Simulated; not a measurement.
Reactions of CdFHO (`[OH][Cd][F]`).

Computed with an electronic-structure code on PBE0-D4/def2-TZVP structures; ΔE is electronic, products minus reactants. CBS: MP2 limit from def2 TZ/QZ plus the TZ coupled-cluster correction, frozen cores. This one scheme is used for every species. Functionals use def2-TZVPP. B3LYP here is the variant with VWN-RPA as its local correlation; programs differ in this. def2 core potentials past Kr. For Br, Cd outer-core shells are correlated without core-valence functions, which leaves a few kJ/mol of doubt a bond. Scalar relativity is left out up to krypton. Each species was taken in one conformer, which may not be the lowest.

| reaction | PBE0-D4 (kJ/mol) | revPBE-D4 (kJ/mol) | B3LYP-D4 (kJ/mol) |
| --- | --- | --- | --- |
| `[OH][Cd][F]` + NH₃ → `[NH2][Cd][F]` + H₂O | 7 | 8 | 10 |
| `[OH][Cd][F]` + CH₃SH → `C[S][Cd][F]` + H₂O | -87 | -80 | -80 |
| `[OH][Cd][F]` + `O[SiH3]` → `[OH][Cd][O][SiH3]` + H–F | 9 | 13 | 12 |
| `[OH][Cd][F]` + H₂S → `[OH][Cd][SH]` + H–F | -65 | -54 | -53 |
| `[OH][Cd][F]` + HBr → `[F][Cd][Br]` + H₂O | -144 | -127 | -136 |
| `[OH][Cd][F]` + CH₃OH → `C[O][Cd][OH]` + H–F | 38 | 35 | 39 |
| `[OH][Cd][F]` + H–F → `[F][Cd][F]` + H₂O | -26 | -25 | -28 |
| `[OH][Cd][F]` + HCl → `[OH][Cd][Cl]` + H–F | -89 | -76 | -81 |
| `[OH][Cd][F]` + HBr → `[OH][Cd][Br]` + H–F | -114 | -98 | -104 |
| `[OH][Cd][F]` + HCl → `[F][Cd][Cl]` + H₂O | -118 | -104 | -111 |

Give the CCSD(T)/CBS values in the same order. (Estimate.)

The calculation gave: 7, -84, 4, -64, -143, 36, -24, -90, -115, -117 kJ/mol.

Largest T1 diagnostic: 0.018, for `[F][Cd][F]`.

Wall times of runs on species here (2 to 8 atoms): revPBE-D4/def2-TZVPP single point (20 runs), 0.15 to 1.9 s each; PBE-D4/def2-TZVPP single point (20 runs), 0.2 to 2.6 s each; PBE0-D4/def2-TZVP relaxation (20 runs), 0.6 to 83 s each; PBE0-D4/def2-TZVP vibrational analysis (20 runs), 0.8 to 90 s each. They ran on 2 to 4 threads of various AMD EPYC, Arm Neoverse and Intel Xeon processors (where recorded). Some hosts were shared, so the times are rough. The program was a development build.
